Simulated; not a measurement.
Results at the PBE0-D4/def2-TZVP geometry: LUMO energy (B3LYP/def2-TZVPP) -1.10 eV; HOMO energy (PBE0/def2-TZVPP) -8.49 eV; LUMO energy (ωB97M-V/def2-TZVPP) 0.77 eV.

Problem. Which molecule gave them?
A. `C#[C][Zn][F]`
B. `BC(C)CO`
C. `O[Si](F)(Cl)[TeH]`
D. `F[C]1=[CH][Zn]1`

Solution. A. The others give `BC(C)CO`: -0.27, -7.58, 1.60; `O[Si](F)(Cl)[TeH]`: -1.31, -7.00, 0.80; `F[C]1=[CH][Zn]1`: -3.86, -6.35, -1.79.

B3LYP here is the variant with VWN-RPA as its local correlation; programs differ in this.

Wall times of runs on species here: PBE0-D4/def2-TZVP vibrational analysis (3 runs), 67 s to 3.1 min each. They ran on 2 to 4 threads of Arm Neoverse V1 or Intel Xeon Platinum 8175M. Shared hosts; development build.
